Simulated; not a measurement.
Neutral astatine inside a hard spherical wall (all orbitals vanish at R), configuration held at [Hg] 6p5 and not refilled when levels cross. All-electron calculation, scalar-relativistic Kohn-Sham, LDA (Slater exchange, Perdew-Wang correlation), spin-polarised, spherical densities, finite nucleus; open shells are filled with parallel spins first (spin-orbit coupling, left out, can overturn this in heavy ions); Fermi nuclear charge, rms radius 5.5391 fm. Program: a radial shooting solver on a logarithmic mesh with Libxc functionals. Eigenvalues in eV for spin up, with the zero of energy where the potential of the charges vanishes at infinity; a dash marks a level that is unbound or too diffuse for the functional's potential to be trusted. A positive occupied level is held by the wall or, in an anion where self-interaction has pushed it up, behind a barrier. The pressure on the wall is -dE/dV.

R (bohr)  E (hartree)  kinetic (hartree)    e(5p)    e(5d)    e(6s)   e(6p)  e(7s, empty)  e(6d, empty)  pressure (GPa)
free      -22848.0044          26076.165  -116.93  -39.793  -19.841  -7.070        -0.763             -               0
20        -22848.0044          26076.165  -116.93  -39.793  -19.841  -7.070        -0.760         0.786        < 0.0001
15        -22848.0044          26076.165  -116.93  -39.793  -19.841  -7.070        -0.733         1.040        < 0.0001
10        -22848.0043          26076.166  -116.92  -39.782  -19.832  -7.061        -0.375         1.681         0.00393
8         -22848.0024          26076.185  -116.82  -39.680  -19.742  -6.977         0.504         2.496           0.102
7         -22847.9963          26076.235  -116.58  -39.447  -19.544  -6.785         1.681         3.371           0.541
5         -22847.8683          26077.015  -114.13  -37.070  -17.594  -4.625        10.359         8.722            18.3
4         -22847.4049          26079.322  -109.49  -32.654  -13.805   0.218        26.657        17.903             135
3.5       -22846.6824          26082.565  -104.80  -28.269   -9.524   6.003        44.591        27.836             411
2         -22824.3063          26167.446  -50.816   25.243   74.269  114.26        302.74        175.11           32800
1.5       -22760.8762          26373.683   28.036   117.16   264.75  336.27        735.97        428.47          261000

Cost: 11 timed runs behind this needed 0.25 to 0.3 s of wall time each (median 0.27 s), on one thread (processor not recorded).
